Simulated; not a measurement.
The numbers below are computed, except where a source is named.
The nuclear charge of neutral hassium is varied continuously with 108 electrons held in [Rn] 5f14 6d6 7s2. Code: a radial shooting solver on a logarithmic mesh with Libxc functionals. Model: scalar-relativistic Kohn-Sham, r2SCAN, spin-polarised, spherical densities, finite nucleus; open shells are filled with parallel spins first (spin-orbit coupling, left out, can overturn this in heavy ions); meta-GGA in the generalised Kohn-Sham scheme; Fermi nuclear charge, rms radius 5.97 fm (estimated from 0.836 A^(1/3) + 0.57 fm). By the Hellmann-Feynman theorem dE/dZ = E(electron-nucleus)/Z, the electronic potential at the nucleus (averaged over a nucleus of fixed radius). The scalar-relativistic energy here is not variational (the density holds large components alone), so the two differ by a part that grows with Z.

Z,E (hartree),E(electron-nucleus)/Z (hartree),HOMO,e(HOMO) (eV),<r> HOMO (bohr)
107.8,-42319.9757,-1031.97,6d,-1.811,2.256
108,-42530.6202,-1035.76,6d,-3.533,2.168
108.2,-42742.0557,-1039.56,6d,-5.363,2.099
108.4,-42954.2851,-1043.38,6d,-7.290,2.040
108.6,-43167.3113,-1047.21,6d,-9.306,1.989
108.8,-43381.1373,-1051.05,6d,-11.407,1.943
109,-43595.7662,-1054.91,6d,-13.586,1.902

The central difference of E at Z = 108 is -1055.200 hartree, to compare with the third column; the second derivative is -19.8 hartree.

Timing: 7 timed runs behind this needed 0.37 to 0.5 s of wall time each (median 0.41 s), on one thread (processor not recorded).
